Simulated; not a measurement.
Wavefunction ladder for C2H8F2N2Ti (`C[NH][Ti]([F])([F])[NH]C`)

```xyz
15

C     1.5739    1.5160    0.3023
N     0.3579    1.0296    0.9164
Ti   -1.2595    0.6824    0.0665
F    -2.5937    0.7900    1.2357
F    -1.4976    1.7710   -1.3212
N    -1.1223   -1.0680   -0.5740
C    -0.1235   -2.1057   -0.4767
H     1.4327    1.6136   -0.7766
H     2.4122    0.8287    0.4636
H     1.8607    2.5011    0.6859
H     0.4206    0.9657    1.9256
H    -1.9270   -1.3730   -1.1140
H     0.2429   -2.4160   -1.4628
H     0.7294   -1.7381    0.0950
H    -0.5067   -2.9973    0.0342
```

Total charge 0; spin multiplicity 1. Correlated methods include outer-core shells of Ti, which these sets cover unevenly. Scalar relativity is left out up to krypton. Geometry: relaxed with PBE0-D4/def2-TZVP. It is one conformer, not always the lowest. Frozen core, restricted reference.

```tsv
basis	HF (Eh)	MP2 corr.	CCSD corr.	(T)	CCSD(T) total
def2-SVP	-1236.33044	-1.32389	-1.36206	-0.05090	-1237.74340
def2-TZVPP	-1236.92513	-1.72031	-1.74558	-0.08019	-1238.75090
def2-QZVPP	-1236.95860	-1.85607	–	–	–
```

Wall times of runs on this molecule (15 atoms): PBE0-D4/def2-SVP single point, 1.7 s; CCSD(T)/def2-SVP single point, 2.6 s; PBE0-D4/def2-TZVP relaxation, 16 s; PBE0-D4/def2-TZVP vibrational analysis, 1.9 min. They ran on one NVIDIA H100 GPU, with 2 threads (processor not recorded). Some GPUs were shared, so the times are rough. The program was a development build.
